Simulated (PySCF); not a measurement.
This PySCF input asks for the NMR shieldings of `O=C(NCC)[Si@H](N)OC`, C4H12N2O2Si; the geometry comes from GFN2-xTB.

```python
import basis_set_exchange as bse
import numpy as np
from pyscf import gto, dft
from pyscf.prop import nmr

atoms = """
C    -3.253700   -0.561724   -0.932463
C    -2.565606    0.423847    0.005573
N    -1.134034    0.226660    0.032304
C    -0.441821   -0.120217    1.133378
O    -0.973510   -0.276148    2.222840
Si    1.437139   -0.361445    0.953605
N     2.147626    0.791003    2.022031
O     1.741176   -0.005823   -0.607002
C     2.996916    0.054333   -1.215922
H    -2.895028   -0.434151   -1.951953
H    -3.051745   -1.582604   -0.618357
H    -4.328072   -0.398129   -0.919852
H    -2.910477    0.279794    1.032070
H    -2.788404    1.451717   -0.303487
H    -0.623882    0.328316   -0.830114
H     1.825623   -1.754407    1.218272
H     1.681555    0.931154    2.904684
H     3.146876    0.807945    2.159913
H     3.587274    0.870464   -0.794812
H     2.850740    0.227519   -2.282646
H     3.542434   -0.881162   -1.073832
"""
names = dict.fromkeys(["C", "N", "O", "Si", "H"], "pcSseg-1")
basis = {el: gto.basis.parse(bse.get_basis(n, elements=[el], fmt="nwchem")) for el, n in names.items()}
mol = gto.M(atom=atoms, basis=basis, charge=0, verbose=0)
mf = dft.RKS(mol, xc="PBE0")
mf.grids.level = 2
mf.grids.alignment = dft.numint.BLKSIZE   # the property module wants whole blocks of grid points
mf.conv_tol = 1e-9
mf.kernel()

calc = nmr.RKS(mf)   # GIAO
C = mf.mo_coeff
Co = C[:, mf.mo_occ > 0]
resp = mf.gen_response(singlet=True, hermi=2)
def vind(x):   # induced exchange potential for any number of trial vectors
    d = np.einsum("pi,xij,qj->xpq", C, 2 * x.reshape(-1, C.shape[1], Co.shape[1]), Co, optimize=True)
    return np.einsum("xpq,pi,qj->xij", resp(d - d.transpose(0, 2, 1)), C, Co, optimize=True).ravel()
mo1, _ = nmr.rhf.solve_mo1(calc, with_cphf=vind)
sigma = calc.kernel(mo1)
for i, s in enumerate(sigma):   # ppm
    w = np.linalg.eigvalsh((s + s.T) / 2)
    print("%2d %-2s iso %8.1f  s11 %8.1f  s22 %8.1f  s33 %8.1f" % (i, mol.atom_pure_symbol(i), w.mean(), *w))
```

Q: What does it print?

A: 
```
 0 C  iso    168.0  s11    150.5  s22    166.8  s33    186.8
 1 C  iso    154.7  s11    121.7  s22    170.6  s33    171.7
 2 N  iso    111.0  s11    -21.9  s22    158.7  s33    196.2
 3 C  iso      6.2  s11    -78.0  s22     -3.7  s33    100.4
 4 O  iso   -104.5  s11   -492.1  s22   -204.6  s33    383.0
 5 Si iso    395.9  s11    351.2  s22    397.4  s33    439.1
 6 N  iso    246.7  s11    223.7  s22    251.0  s33    265.4
 7 O  iso    313.0  s11    232.6  s22    350.6  s33    355.8
 8 C  iso    134.7  s11    109.0  s22    110.0  s33    185.2
 9 H  iso     30.6  s11     26.7  s22     29.3  s33     35.9
10 H  iso     30.7  s11     26.9  s22     29.1  s33     36.0
11 H  iso     30.7  s11     26.2  s22     27.6  s33     38.1
12 H  iso     27.0  s11     22.0  s22     28.2  s33     30.9
13 H  iso     29.2  s11     22.9  s22     28.5  s33     36.0
14 H  iso     25.9  s11     19.1  s22     26.4  s33     32.1
15 H  iso     26.7  s11     23.2  s22     25.0  s33     31.7
16 H  iso     30.7  s11     23.1  s22     27.4  s33     41.5
17 H  iso     31.0  s11     23.6  s22     27.5  s33     41.8
18 H  iso     27.8  s11     23.1  s22     26.1  s33     34.3
19 H  iso     27.7  s11     22.9  s22     25.7  s33     34.4
20 H  iso     28.0  s11     24.0  s22     25.4  s33     34.5
```

These numbers come from an equivalent density-fitted implementation of the same equations, which agrees with the script to about 0.01 ppm for H and up to a few tenths of a ppm for heavy atoms, so last digits may differ.

Q: Turn these shieldings into chemical shifts. Chemical shifts δ = σref − σ; 13C (σref 186.93), 29Si (σref 349.16), 1H (σref 31.72) against TMS; NH3 for 15N (σref 267.73); H2O for 17O (σref 336.08), all at this level.

A: Averaging equivalent atoms: C 3: 180.7; C 8: 52.2; C 1: 32.3; C 0: 18.9; N 2: 156.7; N 6: 21.0; O 4: 440.6; O 7: 23.1; Si 5: -46.7; H 14: 5.84; H 15: 5.05; H 12: 4.67; H 18/19/20: 3.88; H 13: 2.55; H 9/10/11: 1.06; H 16/17: 0.89 ppm. Unscaled 17O shifts of doubly bonded oxygen tend to come out too high, by tens of ppm or more. Experimental scales use liquid or dissolved standards, which lie at an offset from isolated NH3 (liquid NH3: subtract about 20 ppm) and H2O (liquid H2O: subtract about 36 ppm). Unscaled 15N shifts of sp2 nitrogen come out 20 to 40 ppm too high even then.

Size and cost of the density-fitted run: 220 basis functions, 2.2 min wall time on 1 thread of an Intel Xeon, shared host; peak memory 0.98 GiB.
